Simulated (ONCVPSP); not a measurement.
**H: ONCV pseudisation with PBEsol, scalar-relativistic reference atom.**

ONCVPSP 4.0.1 was run on this input:

```
# ATOM AND REFERENCE CONFIGURATION
# atsym  z   nc   nv     iexc    psfile
  H 1.00    0    1  -116133      upf
#
#   n    l    f
    1    0    1.00
#
# PSEUDOPOTENTIAL AND OPTIMIZATION
# lmax
    1
#
#   l,   rc,      ep,       ncon, nbas, qcut
    0    0.80    0.00    5    9    6.80
    1    0.80    0.07    5    9    8.30
#
# LOCAL POTENTIAL
# lloc, lpopt,  rc(5),   dvloc0
    4    5    0.50    0.00
#
# VANDERBILT-KLEINMAN-BYLANDER PROJECTORs
# l, nproj, debl
    0    2    2.70
    1    3    2.60
#
# MODEL CORE CHARGE
# icmod, fcfact, rcfact
    0    0.00    0.00
#
# LOG DERIVATIVE ANALYSIS
# epsh1, epsh2, depsh
   -2.00    5.00    0.02
#
# OUTPUT GRID
# rlmax, drl
    6.00    0.01
#
# TEST CONFIGURATIONS
# ncnf
    1
# nvcnf
#   n    l    f
    1
    1    0    0.50
#
```

Command:

```bash
oncvpsp.x < H.dat > H.out
```

The program printed (shortened: citation, most of the input echo, consistency checks and plot data are left out):

```
ONCVPSP  (Optimized Norm-Conservinng Vanderbilt PSeudopotential)
scalar-relativistic version 4.0.1

#   n    l    f        energy (Ha)
    1    0    1.00    -2.3269623E-01

Reference configufation results
  iterations    20
  all-electron total energy (Ha)   -4.49898245D-01

Begin loop to  construct optimized pseudo wave functions
and semi-local pseudopoentials for all angular momenta

   Wellstate for l =  0  n =  3
     eigenvalue =   2.4673
     asymptotic potential =   2.9673
     half-point radius =  2.9375

Calculating optimized projector #   1

 for l=   0

    Fraction of norm inside rc  0.193304
    Optimizing pswf for qcut=   6.78 a_B^-1,  ecut=  22.95 Ha
    Residual kinetic energy error=  1.05D-03 Ha

    Energy error per electron        Cutoff
         Ha          eV             Ha
         0.01000     0.27211        9.90
         0.00100     0.02721       23.19
         0.00010     0.00272      152.08
         0.00001     0.00027      322.93

Calculating optimized projector #   2

 for l=   0

    Fraction of norm inside rc  0.084138
    Optimizing pswf for qcut=   6.78 a_B^-1,  ecut=  22.95 Ha
    Residual kinetic energy error=  1.47D-03 Ha

    Energy error per electron        Cutoff
         Ha          eV             Ha
         0.01000     0.27211       12.21
         0.00100     0.02721       25.31
         0.00010     0.00272       43.13
         0.00001     0.00027      239.98

   Wellstate for l =  1  n =  2
     eigenvalue =   0.0700
     asymptotic potential =   0.5700
     half-point radius = 13.3824

   Wellstate for l =  1  n =  3
     eigenvalue =   2.6700
     asymptotic potential =   3.1700
     half-point radius =  2.4019

   Wellstate for l =  1  n =  4
     eigenvalue =   5.2700
     asymptotic potential =   5.7700
     half-point radius =  2.3924

Calculating optimized projector #   1

 for l=   1

    Fraction of norm inside rc  0.000913
    Optimizing pswf for qcut=   8.29 a_B^-1,  ecut=  34.34 Ha
    Residual kinetic energy error=  2.20D-07 Ha

    Energy error per electron        Cutoff
         Ha          eV             Ha
         0.01000     0.27211        0.42
         0.00100     0.02721        1.47
         0.00010     0.00272        4.25
         0.00001     0.00027       11.19

Calculating optimized projector #   2

 for l=   1

    Fraction of norm inside rc  0.057343
    Optimizing pswf for qcut=   8.29 a_B^-1,  ecut=  34.34 Ha
    Residual kinetic energy error=  2.89D-05 Ha

    Energy error per electron        Cutoff
         Ha          eV             Ha
         0.01000     0.27211        6.94
         0.00100     0.02721       12.11
         0.00010     0.00272       26.63
         0.00001     0.00027       41.37

Calculating optimized projector #   3

 for l=   1

    Fraction of norm inside rc  0.065921
    Optimizing pswf for qcut=   8.29 a_B^-1,  ecut=  34.34 Ha
    Residual kinetic energy error=  8.79D-05 Ha

    Energy error per electron        Cutoff
         Ha          eV             Ha
         0.01000     0.27211       10.83
         0.00100     0.02721       16.05
         0.00010     0.00272       33.65
         0.00001     0.00027       48.17

Construct Vanderbilt / Kleinmman-Bylander projectors

B matrix Hermiticity error, ll=   0
   1   2   -4.6351E-05

  Orthonormal projector coefficients -1.9371E+01 -1.2145E+00

B matrix Hermiticity error, ll=   1
   1   2    2.2825E-06
   1   3   -7.4391E-06
   2   3    4.0622E-05

  Orthonormal projector coefficients -4.5492E+02 -7.4192E+00 -3.7686E-01

Pseudoatom total energy   -0.449833

Diagnostic tests using Vanderbilt-Kleinman-Bylander pseudopotentials
  1 or more projectors used as specified by nproj input data

   l    rcore       rmatch      e in        delta e   norm test  slope test

   0   0.8037126   0.8281151  -0.2326962  -0.0000034   1.0000067   1.0000073
   0   0.8037126   0.8281151   2.4673038  -0.0000001   1.0000946   1.0000946

   1   0.8037126   0.8281151   0.0700000   0.0020239   1.0000397   1.0000397
   1   0.8037126   0.8281151   2.6700000   0.0019336   1.0001349   1.0001349
   1   0.8037126   0.8281151   5.2700000   0.0015587   1.0002939   1.0002939

 Testing for bound ghosts
   n   l    E NL Schr. Eq   E Basis Diag.   E Cutoff

   1   0       -0.232700       -0.016684    536.73

       1                      -45.521158    768.40  WARNING - GHOST(-)

 Testing for highly-localized positive-energy ghosts
       l    <radius>/rc     E Basis Diag.   E Cutoff

Test configuration 0

   n   l     f        eae           eps        diff
   1   0  1.0000   -0.23269623   -0.23269963   -3.40D-06

    Total energies and differences
      AE_ref= -4.49898245D-01  AE_tst= -4.49898245D-01  dif=  0.00D+00
      PS_ref= -4.49832896D-01  PS_tst= -4.49832896D-01  dif= -1.11D-16
      PSP excitation error=  1.11D-16

Test configuration 1

   n   l     f        eae           eps        diff
   1   0  0.5000   -0.45654404   -0.45649169    5.24D-05

    Total energies and differences
      AE_ref= -4.49898245D-01  AE_tst= -2.78739186D-01  dif=  1.71D-01
      PS_ref= -4.49832896D-01  PS_tst= -2.78682804D-01  dif=  1.71D-01
      PSP excitation error=  8.97D-06
```

Note: ghosts flagged at negative energy: p at -1238.7 eV; no localised positive-energy state flagged. A true bound ghost makes a file unfit for plane-wave use.

The run took about 3.3 s on one core of a shared server CPU.
